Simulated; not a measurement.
Two structures of C2H7BClF, closed shell, reached by relaxing down either side of one saddle point (PBE0-D4/def2-TZVP). Energies are electronic, without zero-point energy. Basis: def2-TZVPP and def2-QZVPP; cores frozen in the correlated methods. Extrapolation: Hartree–Fock as exp(−7.88 √X), correlation as X^−2.97. First:

```csv
atom,x (Å),y (Å),z (Å)
B1,0.4129,-0.0685,0.1078
Cl2,1.1320,0.6324,-1.3738
C3,1.3981,-0.4840,1.2345
C4,-1.1304,-0.2169,0.1677
H5,-0.6598,1.2280,-2.4633
F6,-1.4932,1.4625,-2.8080
H7,1.0090,-1.3068,1.8391
H8,1.4866,0.3768,1.9131
H9,2.4055,-0.7192,0.8897
H10,-1.5011,-0.2937,1.1921
H11,-1.3794,-1.1667,-0.3276
H12,-1.6802,0.5562,-0.3713
```

Second:

B1  (-0.365, -0.127, -0.003)
Cl2  (1.949, 1.949, -2.677)
C3  (1.045, 0.036, 0.642)
C4  (-1.594, -0.835, 0.641)
H5  (0.904, 1.364, -2.208)
F6  (-0.525, 0.400, -1.236)
H7  (1.293, 1.099, 0.736)
H8  (1.816, -0.385, -0.014)
H9  (1.134, -0.427, 1.625)
H10  (-1.822, -0.380, 1.611)
H11  (-1.343, -1.879, 0.864)
H12  (-2.491, -0.815, 0.021)
(Å)

Problem. Which bonds change from the first to the second?

Solution. C₂H₆BCl ([CH3][B]([CH3])[Cl]) + HF → C₂H₆BF ([CH3][B]([CH3])[F]) + HCl; bonds formed: B1–F6, Cl2–H5; bonds broken: B1–Cl2, H5–F6.

Problem. Give the saddle point's structure and its height above each. (Judge from chemistry; the value comes from the calculation.)

Solution. The calculation gives: 0.746 eV above the first and 1.179 eV above the second (CCSD(T) at an estimated basis limit (MP2 extrapolated from triple and quadruple zeta, plus CCSD(T) − MP2 in triple zeta)).
```
12
angstrom
B 0.0039 0.1353 -0.1462
Cl 0.7090 -0.1059 -2.1170
C 1.2171 0.1227 0.8360
C -1.3174 -0.6776 0.0278
H 0.1171 1.2286 -1.5837
F -0.3198 1.6134 -0.5955
H 0.8863 0.4559 1.8263
H 2.0358 0.7714 0.5192
H 1.6115 -0.8896 0.9545
H -1.8000 -0.3886 0.9683
H -1.1102 -1.7487 0.0907
H -2.0331 -0.5167 -0.7805
```

T1 diagnostic: at most 0.011. The end structure is not quite a true minimum (one mode of 28i cm⁻¹).

Labels in which every atom is bracketed show which atoms are joined, not bond orders.

For scale, one of the runs: CCSD(T)/def2-TZVPP, 264 basis functions, launched by `dft run in.yaml --threads 8 --pin off --events-out ev --progress --plain --max-ram 19148MiB`. Time: 2.4 min of wall clock on 8 CPU threads of an Arm Neoverse V1; the host was shared. Peak host memory: 6.7 GiB.
